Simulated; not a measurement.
Species: W I. Configuration: [Xe] 4f14 5d4 6s2. All-electron calculation, scalar-relativistic Kohn-Sham, PBE, spin-unpolarised, spherical densities, finite nucleus; Fermi nuclear charge, rms radius 5.3658 fm. Program: a radial shooting solver on a logarithmic mesh with Libxc functionals.

Normalised radial functions P(r) = r R(r), r in bohr:

r	5s	4f
0.0006781	0.0479	0.0000
0.0007894	0.0540	0.0000
0.000919	0.0607	0.0000
0.00107	0.0681	0.0000
0.001256	0.0767	0.0000
0.001462	0.0857	0.0000
0.001702	0.0954	0.0000
0.001981	0.1058	0.0000
0.002306	0.1168	0.0000
0.002685	0.1283	0.0000
0.003125	0.1401	0.0000
0.003638	0.1519	0.0000
0.00427	0.1638	0.0000
0.004971	0.1741	0.0000
0.005787	0.1825	0.0000
0.006736	0.1882	0.0000
0.007842	0.1900	0.0000
0.00913	0.1866	0.0001
0.01063	0.1765	0.0001
0.01237	0.1583	0.0002
0.01452	0.1287	0.0003
0.0169	0.0897	0.0006
0.01968	0.0397	0.0010
0.02291	-0.0202	0.0017
0.02667	-0.0875	0.0029
0.03105	-0.1573	0.0049
0.03614	-0.2222	0.0082
0.04208	-0.2724	0.0135
0.04938	-0.2966	0.0225
0.05749	-0.2805	0.0361
0.06692	-0.2177	0.0569
0.07791	-0.1071	0.0878
0.0907	0.0416	0.1326
0.1056	0.2048	0.1954
0.1229	0.3461	0.2801
0.1431	0.4226	0.3894
0.1679	0.3917	0.5314
0.1955	0.2401	0.6875
0.2276	-0.0097	0.8549
0.2649	-0.2965	1.0187
0.3084	-0.5313	1.1604
0.3591	-0.6248	1.2607
0.418	-0.5224	1.3034
0.4866	-0.2300	1.2819
0.5711	0.2073	1.1945
0.6648	0.6348	1.0630
0.774	0.9673	0.9019
0.901	1.1363	0.7296
1.049	1.1265	0.5618
1.221	0.9723	0.4104
1.422	0.7394	0.2833
1.655	0.4967	0.1840
1.942	0.2850	0.1088
2.261	0.1466	0.0613
2.632	0.0652	0.0320
3.064	0.0247	0.0152
3.567	0.0078	0.0065
4.153	0.0020	0.0024
4.835	0.0004	0.0008
5.628	0.0001	0.0002
6.605	0.0000	0.0000
7.689	0.0000	0.0000
8.951	0.0000	0.0000
10.42	0.0000	0.0000

5s: eigenvalue -79.037 eV, 4 radial nodes at r = 0.0218, 0.0872, 0.226, 0.531 bohr, <r> = 1.07 bohr, 90 % of the charge inside 1.53 bohr. 4f: eigenvalue -33.213 eV, 0 radial nodes, <r> = 0.608 bohr, 90 % of the charge inside 1.01 bohr.

Time and hardware: the calculation behind this needed 0.15 s of wall time on one thread (processor not recorded).
